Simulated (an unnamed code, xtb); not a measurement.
PBE against B3LYP (VWN5) for SiFCl3, multiplicity 1. Each level is taken at its own relaxed geometries (xtb for GFN2-xTB; the unnamed code for the rest; where no basis is named, def2-TZVP; DFT functionals carry a dispersion term only where D3 is named).

The structure compared is the lowest at B3LYP (VWN5) among those that both levels reach and that pass the checks made (modes over 15 cm⁻¹, clear bonding, no singlet with degenerate open orbitals and, where defined, T1 under 0.022 for singlets or 0.03 for open shells and <S²> within 0.1 of the pure value). Its geometry at PBE:

```xyz
5

Si     0.0000    -0.0446     0.0649
Cl     1.6706    -0.2906    -1.0651
Cl     0.0000     1.7827     0.9532
Cl    -1.6706    -0.2906    -1.0651
F      0.0000    -1.1571     1.2078
```
Charge 0, spin multiplicity 1.

```json
[
 {"quantity": "C2v saddle (square planar, trans Cl/Cl, Cl/F; mode on F/Cl atoms) above the C3v minimum (kcal/mol)", "GFN2-xTB": "-", "PBE": "55.6", "B3LYP (VWN5)": "…"},
 {"quantity": "mean Cl–Si bond (Å)", "GFN2-xTB": "1.994", "PBE": "2.032", "B3LYP (VWN5)": "…"},
 {"quantity": "mean F–Si bond (Å)", "GFN2-xTB": "1.610", "PBE": "1.595", "B3LYP (VWN5)": "…"},
 {"quantity": "highest mode (cm⁻¹)", "GFN2-xTB": "807", "PBE": "896", "B3LYP (VWN5)": "…"},
 {"quantity": "harmonic zero-point energy (kcal/mol)", "GFN2-xTB": "4.58", "PBE": "5.18", "B3LYP (VWN5)": "…"}
]
```

**Question.** Estimate the withheld B3LYP (VWN5) values from the levels shown.

**Answer.** 
- C2v saddle (square planar, trans Cl/Cl, Cl/F; mode on F/Cl atoms) above the C3v minimum (kcal/mol), B3LYP (VWN5): 60.1
- mean Cl–Si bond (Å), B3LYP (VWN5): 2.028
- mean F–Si bond (Å), B3LYP (VWN5): 1.581
- highest mode (cm⁻¹), B3LYP (VWN5): 926
- harmonic zero-point energy (kcal/mol), B3LYP (VWN5): 5.31

PBE − B3LYP (VWN5): C2v saddle (square planar, trans Cl/Cl, Cl/F; mode on F/Cl atoms) above the C3v minimum (kcal/mol) -4.5; mean Cl–Si bond (Å) +0.004; mean F–Si bond (Å) +0.013; highest mode (cm⁻¹) -30; harmonic zero-point energy (kcal/mol) -0.13.

A dash: that level gave no like point that passes the checks.

Energy differences are electronic, without zero-point terms. The ab initio and DFT runs are restricted. Only some starts were tried; other isomers or loose complexes may lie lower. Modes are matched by rank, not by symmetry. 

B3LYP (VWN5) is itself an approximate functional, so these are differences between two approximations. Differences are taken before rounding.
Bonds are judged by distance (1.2 times the sum of covalent radii, 1.32 for bridging hydrogen, 1.5 where pieces are held stiffly; atoms across a flat four-ring of two O, N, S or halogen bridges, and doubly bridged s-block atoms, are not joined).
